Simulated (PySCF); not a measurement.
This script is equivalent to a calculation on At⁺ (astatine, charge +1).

```python
from pyscf import gto, scf, dft, mp, cc
import basis_set_exchange as bse
txt = bse.get_basis("aug-cc-pVQZ-PP", elements=["At"], fmt="nwchem", header=False, augment_diffuse=1)
cut = txt.index("\nECP")
mol = gto.M(atom="At 0 0 0", charge=1, spin=2, symmetry="D2h",
            basis=gto.basis.parse(txt[:cut]),
            ecp={"At": gto.basis.parse_ecp(txt[cut:])})
mf = dft.UKS(mol, xc="LDA,VWN")
mf.irrep_nelec = {'Ag': (4, 4), 'B1g': (1, 1), 'B2g': (1, 1), 'B3g': (1, 1), 'B1u': (2, 1), 'B2u': (2, 2), 'B3u': (2, 1)}
mf.kernel()
```

(1) What total energy does it give?

(2) Which occupied shell lies highest, and where?

(3) What is ⟨S²⟩, and what would a pure spin state give?

Energies and moments cover only the electrons outside the core potential. Spin-orbit coupling is strong in this species (close to jj coupling), so the high-spin LS determinant is a model state, not a physical level.

Answers

(1) -261.778 hartree (calculated).

(2) 6p β, at -13.953 eV.

(3) 2.001, against 2.00.
